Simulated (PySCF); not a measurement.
Start geometry of `C=C/C=N/[SiH2]N` from a GFN2-xTB structure with every atom displaced at random (by about 0.01 Å) (Å):
```
atom  x, y, z in Å
C1    -2.4232    0.8577   -0.3112
C2    -2.2216   -0.0756    0.5790
C3    -0.9150   -0.6469    0.7996
N4     0.1604   -0.2376    0.1970
Si5    1.7738   -0.7310    0.2085
N6     2.5906    0.7532    0.5863
H7    -3.4125    1.3001   -0.4771
H8    -1.6170    1.2701   -0.9175
H9    -3.0189   -0.4645    1.2087
H10   -0.8689   -1.4561    1.5625
H11    2.2166   -1.6829    1.2451
H12    1.9721   -1.2788   -1.1227
H13    2.1766    1.6110    0.2092
H14    3.5800    0.7663    0.5048
```

What comes out of this run: PySCF, PBE0-D3(BJ)/def2-SVP geometry optimisation, gas phase?

```
atom  x, y, z in Å
C1    -2.629    0.853   -0.194
C2    -2.253   -0.089    0.678
C3    -0.863   -0.574    0.775
N4     0.084   -0.129    0.058
Si5    1.751   -0.639    0.106
N6     2.735    0.743    0.397
H7    -3.661    1.204   -0.254
H8    -1.885    1.289   -0.869
H9    -2.980   -0.541    1.361
H10   -0.709   -1.370    1.538
H11    2.054   -1.604    1.217
H12    1.982   -1.323   -1.207
H13    2.771    1.515   -0.258
H14    3.595    0.654    0.923
```

The energy falls by 0.258 eV over 16 energy and gradient evaluations, the largest force component goes from 0.0648 to 3.2e-04 Eh/bohr, and the atoms move by 0.287 Å rms after alignment. The bond that changes most is N4–Si5 (C=N nitrogen to SiH2 silicon), which lengthens by 0.057 Å. Bonds longer at the end by more than 0.005 Å: 7 of 13; shorter: 3. Among the angles that change most is C3–N4–Si5, from 134.1° to 126.5°. Among the dihedrals that turn most is N4–Si5–N6–H14, from -170° to 148°. Rotational constants go from 7831, 1312, 1203 to 8438, 1230, 1145 MHz. The orientation of the end geometry is arbitrary; only internal coordinates are fixed.

The run used 128 basis functions and 112 SCF cycles in all. The run took 1.8 min of wall time on one thread of an Arm Neoverse V1, no GPU, shared host with 32 logical CPUs at a one-minute load of 47, and the process peaked at 0.52 GiB of memory.

Stationary, but not proved a minimum. One conformer, not necessarily the lowest.
